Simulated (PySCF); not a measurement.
## Ionisation energy of Md(60+) by level of theory

Md(60+) [Kr] 4d5 (6S) → Md(61+) [Kr] 4d4 (5D), as a difference of total energies. Computed with PySCF 2.14 in an even-tempered Gaussian basis (18 s from 9.2 bohr⁻², ratio 2.5; 14 p from 12 bohr⁻², ratio 2.5; 8 d from 12 bohr⁻², ratio 2.5; 4 f from 53 bohr⁻², ratio 2.7; 3 g from 79 bohr⁻², ratio 2.7), with the spin-free X2C one-electron Hamiltonian (Gaussian nucleus). Correlated levels: outer shells: [Ar] 3d10 frozen; virtual orbitals above 40 to 60 times the deepest correlated orbital energy dropped. The calculations carry no spin-orbit coupling.

```tsv
method	ionisation energy (eV)
UHF	3981.0
B2PLYP	3980.8
r2SCANh	3981.9
MP2 (outer shells)	3980.9
SCS-MP2 (outer shells)	3980.7
```

Spin-orbit coupling is strong in these open shells (close to jj coupling). The scalar numbers leave it out and a first-order estimate fails, so it can dominate the gap to the real levels.

Breit and QED terms and the two-electron picture change are absent.

For comparison: 3926 ± 10 eV (theoretical estimate listed by NIST; NIST Atomic Spectra Database, ionization energies).
